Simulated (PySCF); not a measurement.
NICS in one family of compounds.

Definitions: NICS(0) = −σiso at the ring centroid; NICS(1) = −σiso and NICS(1)zz = −σzz at ±1 Å along the ring normal z. Level: GIAO PBE0/pcSseg-1 (PySCF, non-relativistic, gas phase) on the GFN2-xTB geometries, one conformer each. Atom numbers follow the mapped SMILES.

Task: Order these rings by mean NICS(1)zz, lowest (most negative) first (ppm).
A. ring N2–N3–C4–C5–N7 in `[CH3:1][n:2]1[n:3][cH:4][c:5]([SiH3:6])[n:7]1`
B. ring C3–N4–N5–N6–C7 in `[CH2:1]=[CH:2][c:3]1[n:4][nH:5][n:6][c:7]1[SiH3:8]`
C. ring N4–N5–C6–C7–N9 in `[CH3:1][SiH:2]([CH3:3])[n:4]1[n:5][cH:6][c:7]([SiH3:8])[n:9]1`

Result: C (-35.4), A (-34.4), B (-32.4).

```
                  SMILES                                                 ring  NICS(0)  NICS(1)  NICS(1)zz  HOMA  rms pucker (Å)  ring atoms with four or more neighbours
C[SiH](C)n1ncc([SiH3])n1  5-membered ring with 3 N; formal bonds all aromatic    -13.2    -14.1      -35.4  0.95            0.00                                        0
        Cn1ncc([SiH3])n1  5-membered ring with 3 N; formal bonds all aromatic    -13.3    -13.7      -34.4  0.98            0.00                                        0
     C=Cc1n[nH]nc1[SiH3]  5-membered ring with 3 N; formal bonds all aromatic    -12.6    -12.9      -32.4  0.94            0.00                                        0
```

NICS(0) gives another order. The isotropic NICS(1) gives the same order. HOMA uses Krygowski's 1993 parameters. NICS(1) and NICS(1)zz are means over the two faces.

Timing: 3 timed runs behind this (PBE0/pcSseg-1 NMR shielding; inputs of 14 to 20 atoms) took 24 s to 2 min of wall time each, on one thread of Arm Neoverse V1 (where recorded). Some hosts were shared with other jobs.
